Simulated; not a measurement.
Am41+, configuration [Kr] 4d8 4f10 (not the ground configuration). Method: Dirac Kohn-Sham, exchange-only LDA, spin-unpolarised, spherical densities, finite nucleus; open shells are shared between the two j in proportion to 2j + 1; Fermi nuclear charge, rms radius 5.9048 fm; computed with a radial shooting solver on a logarithmic mesh with Libxc functionals.

Unscreened Slater integrals over Kohn-Sham orbitals (cm^-1). Large and small components are both included. Empty in this configuration: 5s1/2.

integral,value
"F0(4f7/2,4f7/2)",654780
"F2(4f7/2,4f7/2)",348300
"F4(4f7/2,4f7/2)",227660
"F6(4f7/2,4f7/2)",166680
"F0(4f7/2,4f5/2)",659080
"F2(4f7/2,4f5/2)",349870
"F4(4f7/2,4f5/2)",228520
"G2(4f7/2,4f5/2)",345870
"G4(4f7/2,4f5/2)",226020
"G6(4f7/2,4f5/2)",165470
"F0(4f7/2,4d5/2)",624790
"F2(4f7/2,4d5/2)",311110
"F4(4f7/2,4d5/2)",201880
"G1(4f7/2,4d5/2)",320170
"G3(4f7/2,4d5/2)",220300
"G5(4f7/2,4d5/2)",161670
"F0(4f7/2,4d3/2)",634500
"F2(4f7/2,4d3/2)",317740
"G3(4f7/2,4d3/2)",227310
"G5(4f7/2,4d3/2)",166220
"F0(4f7/2,5s1/2)",436860
"G3(4f7/2,5s1/2)",48388
"F0(4f5/2,4f5/2)",663500
"F2(4f5/2,4f5/2)",351610
"F4(4f5/2,4f5/2)",229510
"F0(4f5/2,4d5/2)",628420
"F2(4f5/2,4d5/2)",311020
"F4(4f5/2,4d5/2)",201200
"G1(4f5/2,4d5/2)",316310
"G3(4f5/2,4d5/2)",217760
"G5(4f5/2,4d5/2)",159820
"F0(4f5/2,4d3/2)",638340
"F2(4f5/2,4d3/2)",317880
"G1(4f5/2,4d3/2)",333350
"G3(4f5/2,4d3/2)",227630
"F0(4f5/2,5s1/2)",438110
"G3(4f5/2,5s1/2)",47536
"F0(4d5/2,4d5/2)",608720
"F2(4d5/2,4d5/2)",309960
"F4(4d5/2,4d5/2)",210430
"F0(4d5/2,4d3/2)",617240
"F2(4d5/2,4d3/2)",313230
"G2(4d5/2,4d3/2)",310540
"G4(4d5/2,4d3/2)",210920
"F0(4d5/2,5s1/2)",431370
"G2(4d5/2,5s1/2)",53348
"F0(4d3/2,4d3/2)",626290
"F2(4d3/2,4d3/2)",317410
"F0(4d3/2,5s1/2)",434150
"G2(4d3/2,5s1/2)",50666
"F0(5s1/2,5s1/2)",365200

Time and hardware: the run behind this took 0.13 s of wall time on one thread (processor not recorded).
